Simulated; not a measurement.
Polarisabilities and homonuclear dispersion coefficients (atomic units). Calculated with a radial shooting solver on a logarithmic mesh with Libxc functionals: non-relativistic Kohn-Sham, LDA (Slater exchange, Perdew-Wang correlation), spin-unpolarised, spherical densities, point nucleus. Response by self-consistent Sternheimer equations with the Hartree and adiabatic LDA kernel. For heavy and open-shell atoms this level of theory can miss by tens of per cent. "Uncoupled" leaves out the induced potential. Quadrupole and octupole values are given only where no p, d or f shell is open. The Sternheimer factor gamma scales a distant field gradient at the nucleus by 1 - gamma.

| species | configuration | alpha1 (bohr^3) | alpha1, uncoupled | alpha2 (bohr^5) | alpha3 (bohr^7) | C6 | C8 | Sternheimer gamma | recommended alpha1 |
|---|---|---|---|---|---|---|---|---|---|
| Mo | [Kr] 4d5 5s1 | 85.79 | 152.3 | - | - | 916.0 | - | - | 87 +/- 6 |
| Al | [Ne] 3s2 3p1 | 69.27 | 100.6 | - | - | 612.6 | - | - | 57.8 +/- 1 |
| Ne | [Ne] | 3.052 | 3.483 | 9.680 | 65.24 | 7.396 | 114.8 | -10.3 | 2.6611 +/- 3e-05 |
| As2+ | [Ar] 3d10 4s2 4p1 | 10.26 | 17.04 | - | - | 45.12 | - | - | - |
| Ga | [Ar] 3d10 4s2 4p1 | 62.73 | 85.48 | - | - | 520.7 | - | - | 50 +/- 3 |

Recommended values: Schwerdtfeger and Nagle, table of static dipole polarisabilities (2023 update), measured or computed.

Beside tabulated values, note that relativity, absent from the non-relativistic runs, is large for the heavy elements, and spin-unpolarised runs miss the spin-polarisation part of the exchange energy of open shells.

Timing: 5 timed runs behind this needed 0.27 to 1.1 s of wall time each (median 0.81 s), on one thread (processor not recorded).
